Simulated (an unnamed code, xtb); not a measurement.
# Two structures of C2H6GaNO3

Structure I: `[OH][Ga-]1([OH])[NH+]=CC[O]1`, a singlet. Structure II: a singlet given by its coordinates. Both are isolated molecules in the gas phase, relaxed with PBE0-D4/def2-SVP; the shapes shown needn't be the lowest conformers.

I (Å):

```xyz
13

C    -0.4797    0.0710   -2.3495
C    -0.5598   -1.4127   -2.1797
Ga    0.6153   -0.5217    0.1339
N     0.0363    0.7407   -1.3975
O    -0.3534   -0.1259    1.5901
O     2.3974   -0.4213    0.3063
O    -0.0534   -1.8452   -0.9944
H    -1.1390   -0.6758    1.6614
H     2.8478   -1.1042   -0.1991
H     0.0963    1.7513   -1.5016
H    -0.8585    0.5417   -3.2699
H    -1.6334   -1.6808   -2.3291
H    -0.0465   -1.8511   -3.0692
```

II (Å):

| atom | x (Å) | y (Å) | z (Å) |
| --- | --- | --- | --- |
| C | 0.3902 | -1.4997 | -0.2753 |
| C | -0.9674 | -1.2366 | -0.8224 |
| Ga | -0.2654 | 0.3556 | -1.8262 |
| N | 1.2721 | -0.6331 | -0.6350 |
| O | 0.5887 | -2.5574 | 0.5005 |
| O | -0.4638 | 2.0829 | -1.3609 |
| O | 0.1245 | 0.1337 | -3.5626 |
| H | 1.5148 | -2.6171 | 0.7731 |
| H | 2.2375 | -0.7404 | -0.3241 |
| H | -0.7960 | 2.2249 | -0.4705 |
| H | 0.3277 | 0.9684 | -3.9954 |
| H | -1.3113 | -2.0806 | -1.4399 |
| H | -1.6997 | -1.0852 | -0.0147 |

Close contacts (Å): C1–C2 1.49, C1–N4 1.29, C1–O5 1.33, C2–Ga3 2.01, Ga3–N4 2.18, Ga3–O6 1.80, Ga3–O7 1.79, C2–H12 1.10, C2–H13 1.10, N4–H9 1.02, O5–H8 0.97, O6–H10 0.96, O7–H11 0.96.

Runs give these differences E(II) − E(I): GFN2-xTB +5.4 kcal/mol; HF/STO-3G +11.0 kcal/mol (at GFN2-xTB geometries); r2SCAN-D4/def2-SVP +8.0 kcal/mol (at GFN2-xTB geometries).

Problem. Estimate E(II) − E(I) at the level CCSD(T)/def2-SVP + ΔMP2/def2-TZVPP.

Solution. Calculated at CCSD(T)/def2-SVP + ΔMP2/def2-TZVPP: E(II) − E(I) = +9.1 kcal/mol, so structure I lies lower.

How the difference moves with the method:

| level | geometry | E(II) − E(I) (kcal/mol) | departure from the last row (kcal/mol) | job, with rough time for the two |
| --- | --- | --- | --- | --- |
| GFN2-xTB | GFN2-xTB | +5.4 | −3.7 | optimisation |
| HF/STO-3G | GFN2-xTB | +11.0 | +1.9 | single point, 0.6 s |
| r2SCAN-D4/def2-SVP | GFN2-xTB | +8.0 | −1.2 | single point, 3.6 s |
| PBE0-D4/def2-SVP | PBE0-D4/def2-SVP | +7.5 | −1.6 | optimisation, 60 s |
| HF/def2-SVP | PBE0-D4/def2-SVP | +12.3 | +3.2 | part of the CCSD(T) run |
| MP2/def2-SVP | PBE0-D4/def2-SVP | +9.3 | +0.2 | part of the CCSD(T) run |
| CCSD(T)/def2-SVP | PBE0-D4/def2-SVP | +10.7 | +1.6 | single point |
| CCSD(T)/def2-SVP + ΔMP2/def2-TZVPP | PBE0-D4/def2-SVP | +9.1 |  | single point, 80 s |

None of the levels shown reverses the order. The largest departure from CCSD(T)/def2-SVP + ΔMP2/def2-TZVPP is that of GFN2-xTB, 3.7 kcal/mol. The last row adds to CCSD(T) the change of the MP2 difference between the two basis sets, here −1.6 kcal/mol.

With thermal terms from frequencies at re-optimised GFN2-xTB minima (ideal gas, soft modes damped towards free rotors, one conformer each, 298.15 K, 1 atm): the zero-point term adds 0.0 kcal/mol; ΔH is +9.2 and ΔG +9.0 kcal/mol.

The correlated steps freeze 15 core orbitals; the filled d shell of Ga is correlated, in a basis made for valence electrons. Programs: unnamed code, xtb 6.7.1; the last row on 2 threads of Intel(R) Xeon(R) 6975P-C (Granite Rapids) on a shared host.
